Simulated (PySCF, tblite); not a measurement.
Compound: C7H8N2.
Structure used (GFN2-xTB), in Å, numbered top down from 1:
```
atom  x, y, z in Å
C1     0.6471    2.7686    0.0427
C2     0.3941    1.5941    0.0243
C3     0.0851    0.2276    0.0042
C4    -1.1468   -0.4192   -0.0411
C5    -2.4983    0.2013   -0.0821
C6    -0.8097   -1.7791   -0.0380
N7     0.5004   -1.9533    0.0051
N8     1.0369   -0.7433    0.0308
C9     2.4570   -0.5605    0.0736
H10    0.8647    3.7942    0.0598
H11   -3.0337   -0.1092   -0.9792
H12   -3.0863   -0.1074    0.7821
H13   -2.4129    1.2859   -0.0803
H14   -1.4672   -2.6254   -0.0655
H15    2.8061   -0.0451   -0.8241
H16    2.9151   -1.5457    0.1300
H17    2.7416    0.0285    0.9479
```

Jobs on this species (17 atoms, 64 electrons) with PySCF (density fitting) and tblite. Hardware of each: Arm Neoverse V1, one thread, no GPU, on a shared host. Other jobs ran on the host; a repeat could differ by tens of per cent or more.

**Question.** Rank these jobs by wall time, shortest first.
B. PBE0/def2-SVPD; 8 singlets by full TDDFT, 3 Tamm–Dancoff triplets, polarisability, density and orbital grids written; 244 basis functions
C. PBE0/pcSseg-1; shieldings, ring-centre shieldings, charges and field gradients; 193 basis functions

**Answer.** C (29 s), B (59 s).

All jobs:

```json
{"level and settings": "PBE0/pcSseg-1", "work": "shieldings, ring-centre shieldings, charges and field gradients", "basis functions": "193", "SCF cycles": "15", "wall time": "29 s"}
{"level and settings": "PBE0/def2-SVPD", "work": "8 singlets by full TDDFT, 3 Tamm–Dancoff triplets, polarisability, density and orbital grids written", "basis functions": "244", "SCF cycles": "15", "wall time": "59 s"}
```
